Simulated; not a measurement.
All-electron atom: Ac2+ in [Rn] 7s1.

Calculated with a radial shooting solver on a logarithmic mesh with Libxc functionals: non-relativistic Kohn-Sham, PBEsol, spin-polarised, spherical densities, point nucleus; open shells are filled with parallel spins first (spin-orbit coupling, left out, can overturn this in heavy ions); relativity is left out, which matters for an element this heavy.

Energy parts (Ry):
part                        energy
total                  -47440.9038
kinetic                 47430.1304
electron-nucleus      -112491.3034
Hartree                 18434.0880
exchange-correlation     -813.8189

Orbitals (lengths in bohr, moments of r in powers of bohr; <r^-3> diverges for s and p1/2; r(max) is where P^2 peaks):
orbital  occ.  eigenvalue (Ry)  <r^-3>       <r^4>   r(max)
1s up       1        -6889.652       -   3.750e-07  0.01129
1s down     1        -6889.652       -   3.750e-07  0.01129
2s up       1        -1186.588       -  0.00005905  0.06112
2s down     1        -1186.587       -  0.00005905  0.06112
2p up       3        -1146.655   25350  0.00003667  0.04732
2p down     3        -1146.655   25350  0.00003667  0.04732
3s up       1        -295.7457       -    0.001923   0.1656
3s down     1        -295.7454       -    0.001923   0.1656
3p up       3        -276.3561    5690    0.001674   0.1553
3p down     3        -276.3557    5690    0.001674   0.1553
3d up       5        -240.1093    1031    0.001078   0.1212
3d down     5        -240.1090    1031    0.001078   0.1212
4s up       1        -73.40916       -     0.03842   0.3630
4s down     1        -73.40855       -     0.03842   0.3630
4p up       3        -64.59035    1439     0.03991   0.3601
4p down     3        -64.58973    1439     0.03991   0.3601
4d up       5        -48.18355   237.5     0.04261   0.3483
4d down     5        -48.18292   237.5     0.04261   0.3483
4f up       7        -25.57820   59.29     0.04728   0.2983
4f down     7        -25.57757   59.29     0.04728   0.2983
5s up       1        -16.46873       -      0.7244   0.7574
5s down     1        -16.46726       -      0.7242   0.7575
5p up       3        -13.16693   325.6      0.8997   0.7843
5p down     3        -13.16529   325.6      0.8994   0.7843
5d up       5         -7.47523   43.44       1.596   0.8546
5d down     5         -7.47291   43.45       1.595   0.8545
6s up       1         -3.39726       -       17.88    1.639
6s down     1         -3.39032       -       17.66    1.639
6p up       3         -2.48015   54.08       29.10    1.800
6p down     3         -2.46970   54.55       28.31    1.799
7s up       1         -1.00785       -       444.8    3.763
7s down     0         -0.94124       -       419.9    3.724

The highest occupied level is 7s up at -13.712 eV. For comparison, the ionisation energy in NIST's Atomic Spectra Database is 17.44 eV (semi-empirical). In exact Kohn-Sham theory the highest level is minus the ionisation energy, but local and semilocal functionals leave it too shallow, through self-interaction and a potential that decays too fast; potentials with the right tail come closer. The spin density at the nucleus is 12.91 e/bohr^3 (1s 0.03, 2s 0.01, 3s 0.00, 4s -0.01, 5s -0.01, 6s -0.19, 7s 13.09). Spin moment in Bohr magnetons: 1. Virial ratio -V/T = 2.00023. Summed over all electrons, <r^2> = 73.92 bohr^2, which gives a Langevin (diamagnetic) susceptibility term of -58.5 x 10^-6 cm^3/mol. The density falls to 0.001 e/bohr^3 at r = 4.71 bohr.

Time and hardware: the calculation behind this took 0.29 s of wall time on one thread (processor not recorded).
